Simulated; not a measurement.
Ru2(CO)6Se2 (Ru₂C₆Se₂O₆). The state is a singlet with charge 0. Geometry r2SCAN-D4/def2-SVP; atoms count from 1.

```
atom   x (Å)   y (Å)   z (Å)
 Ru1   1.018  -0.823   0.552
  C2   2.252  -2.114   1.233
  O3   3.021  -2.857   1.657
  C4   0.983   0.321   2.040
  O5   0.938   1.018   2.955
  C6   2.243   0.243  -0.389
  O7   2.984   0.891  -0.987
 Ru8  -1.255   0.131  -0.654
  C9  -0.409   1.359  -1.793
 O10   0.126   2.096  -2.498
 C11  -2.951   0.070  -1.533
 O12  -3.971   0.078  -2.064
 C13  -1.671   1.430   0.635
 O14  -1.923   2.212   1.443
Se15  -1.233  -1.997   0.743
Se16  -0.153  -2.060  -1.340
```

In the def2 sets Ru takes a core potential; there is no spin–orbit coupling. Single mean-field runs in def2-TZVP are fitted with def2-universal-jkfit. The restricted singlet is unstable towards broken spin symmetry in Hartree–Fock (as tested in another run); at PBE0-D4/def2-TZVP this wasn't settled.

Question: Estimate the Mulliken populations from the PBE0/def2-TZVP orbitals of the program.

Answer: 
| atom | charge (e) | d electrons |
| --- | --- | --- |
| Ru1 | 0.33 | 6.71 |
| C2 | 0.03 | – |
| O3 | -0.09 | – |
| C4 | -0.03 | – |
| O5 | -0.10 | – |
| C6 | -0.03 | – |
| O7 | -0.10 | – |
| Ru8 | 0.33 | 6.71 |
| C9 | -0.03 | – |
| O10 | -0.10 | – |
| C11 | 0.03 | – |
| O12 | -0.09 | – |
| C13 | -0.03 | – |
| O14 | -0.10 | – |
| Se15 | -0.03 | – |
| Se16 | -0.03 | – |
Mulliken values depend strongly on the basis.

Question: And the Mayer bond orders between heavy atoms (over 0.3)?

Answer: Ru1–C2 1.01 (1.91 Å); Ru1–C4 1.06 (1.88 Å); Ru1–C6 1.06 (1.88 Å); Ru1–Ru8 0.46 (2.74 Å); Ru1–Se15 0.67 (2.55 Å); Ru1–Se16 0.67 (2.55 Å); Ru8–C9 1.06 (1.88 Å); Ru8–C11 1.01 (1.91 Å); Ru8–C13 1.06 (1.88 Å); Ru8–Se15 0.67 (2.55 Å); Ru8–Se16 0.67 (2.55 Å); C2–O3 2.26 (1.15 Å); C4–O5 2.25 (1.15 Å); C6–O7 2.25 (1.15 Å); C9–O10 2.25 (1.15 Å); C11–O12 2.26 (1.15 Å); C13–O14 2.25 (1.15 Å); Se15–Se16 1.08 (2.35 Å).
